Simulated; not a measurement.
Gas-phase electronic energies from the program, PBE0-D4/def2-TZVP geometries. CCSD(T)/CBS adds triple-zeta CCSD(T) − MP2 to the extrapolated MP2 energy (def2 sets, frozen cores). This one scheme is used for every species. DFT in def2-TZVPP. Each species was taken in one conformer, which may not be the lowest.

Reaction (ligand exchange at the Si–O bond): `C#C[SiH2]O` + H₂S → `C#C[SiH2]S` + H₂O

| level | ΔE (kcal/mol) |
| --- | --- |
| r2SCAN0 | 8.8 |
| HF/def2-SVP | 11.5 |

Task: What does CCSD(T)/CBS give? (Best estimate.)

Result: The calculation gave: +8.2 kcal/mol. The listed levels differ from it by 0.6, 3.3 kcal/mol.

Largest T1 diagnostic among the species: 0.012.

The D4 term adds −1.2 kcal/mol with B3LYP and −0.7 kcal/mol with PBE0; it sums over pairs of atoms, weighted by their polarisabilities, and B3LYP, whose exchange is more repulsive, gets the larger term. From BLYP to BHLYP (50 % exact exchange), in def2-TZVPP and without D4, ΔE moves by +1.1 kcal/mol.

B3LYP here is the variant with VWN-RPA as its local correlation; programs differ in this.

CCSD(T)/CBS has its own doubt, a few kJ/mol and more with outer-core shells, so smaller differences from it don't rank the levels.

Wall-clock times of runs on species here (3 to 8 atoms): CCSD(T)/def2-SVP single point (4 runs), 0.15 to 2.6 s each; PBE0-D4/def2-TZVP vibrational analysis (4 runs), 0.8 s to 2 min each. They ran on 2 threads of Arm Neoverse V1 (where recorded). Some hosts were shared, so the times are rough. The program was a development build.
